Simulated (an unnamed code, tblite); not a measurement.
Isomers of Si$_{4}$C$_{5}$ (singlet), found by a short tight-binding search and relaxed with PBE0-D4/def2-SVP in the unnamed code.

The xTB rows come from tblite. HSE06 is defined as in plane-wave codes, on full-range PBE exchange. Correlated methods freeze 25 core orbitals.

Run but left out: HF/def2-SVP (A: restricted singlet, unstable towards broken spin symmetry); HF/def2-TZVP (A: restricted singlet, unstable in another Hartree–Fock run and untested here).

A: The restricted singlet is unstable towards broken spin symmetry in Hartree–Fock (as tested in another run); at PBE-D4/def2-TZVP, r2SCAN-D4/def2-TZVP, PBE0-D4/def2-TZVP, HSE06-D4/def2-TZVP this wasn't settled. At CCSD(T)/def2-SVP T1 of the charge 0 singlet is large (up to 0.023), so the single-reference result is doubtful. At CCSD(T)/def2-SVP the restricted singlet (for correlated methods, its reference) is unstable: a solution with broken spin symmetry lies lower. B: The restricted singlet is unstable towards broken spin symmetry in Hartree–Fock (as tested in another run); at r2SCAN-D4/def2-TZVP, PBE0-D4/def2-TZVP, HSE06-D4/def2-TZVP this wasn't settled. At CCSD(T)/def2-SVP T1 of the charge 0 singlet is large (up to 0.021), so the single-reference result is doubtful. At CCSD(T)/def2-SVP the restricted singlet (for correlated methods, its reference) is unstable: a solution with broken spin symmetry lies lower. C: The restricted singlet is unstable towards broken spin symmetry in Hartree–Fock (as tested in another run); at PBE-D4/def2-TZVP, r2SCAN-D4/def2-TZVP, PBE0-D4/def2-TZVP, HSE06-D4/def2-TZVP this wasn't settled. At CCSD(T)/def2-SVP T1 of the charge 0 singlet is large (up to 0.024), so the single-reference result is doubtful. At CCSD(T)/def2-SVP the restricted singlet (for correlated methods, its reference) is unstable: a solution with broken spin symmetry lies lower.

Other spin states weren't relaxed.

A:

Cartesian coordinates in Å:
```
Si 2.0047 0.9322 -1.0822
Si 0.5263 2.6103 -0.1133
Si 1.6253 -1.6921 -0.5752
Si -1.0461 -1.9690 1.1619
C 0.6283 0.2376 0.0196
C 0.5362 -1.0214 0.6829
C -1.6684 0.4088 -0.1586
C -2.1303 -0.5960 0.4260
C -0.4760 1.0896 -0.3611
```

B:

```xyz
9

Si    1.554   -0.743   -2.010
Si    2.164    1.292   -0.427
Si   -0.699   -1.994   -1.441
Si   -1.815    0.870    2.322
C    -1.381    0.152    0.690
C     0.930    0.456    0.599
C    -0.964   -0.441   -0.546
C     0.459   -0.221   -0.583
C    -0.248    0.630    1.397
```

C:

```xyz
9

Si   -3.120   -1.308    1.241
Si    2.833    1.476   -1.732
Si    1.922    0.398    0.082
Si   -0.668   -1.166    2.093
C     0.438   -0.298    0.834
C     1.066    1.026   -1.631
C    -0.601   -0.078   -0.113
C    -0.056    0.567   -1.204
C    -1.814   -0.617    0.429
```

Question: Estimate their order by electronic energy at PBE0-D4/def2-TZVP, counted from the lowest.

Answer: B (0.00) < C (0.33) < A (0.38), in eV.

Question: Do the other levels pick the same lowest one?

Answer: All that were run do. Energies above each level's lowest (eV):

```csv
level,A,B,C
GFN1-xTB,0.60,0.00,0.53
GFN2-xTB,0.03,0.00,0.66
PBE-D4/def2-TZVP,0.20,0.00,0.12
r2SCAN-D4/def2-TZVP,0.21,0.00,0.00
PBE0-D4/def2-TZVP,0.38,0.00,0.33
HSE06-D4/def2-TZVP,0.38,0.00,0.32
MP2/def2-SVP,0.26,0.00,0.37
CCSD/def2-SVP,0.34,0.00,0.56
CCSD(T)/def2-SVP,0.26,0.00,0.42
```
Point groups (tolerance 0.1 Å): A not assigned, B C2, C Cs. Lower isomers may exist.

Run times (inputs of 9 atoms), on Intel Xeon Platinum 8488C: PBE-D4/def2-TZVP single point in the unnamed code (3 runs), 3.3 to 5 s each on 4 threads; r2SCAN-D4/def2-TZVP single point in the unnamed code (3 runs), 7 to 8 s each on 4 threads; PBE0-D4/def2-TZVP single point in the unnamed code (3 runs), 6.5 to 10 s each on 4 threads; CCSD(T)/def2-SVP single point in the unnamed code (3 runs), 16 to 21 s each on 4 threads. The hosts were shared, and the unnamed code was a development build.
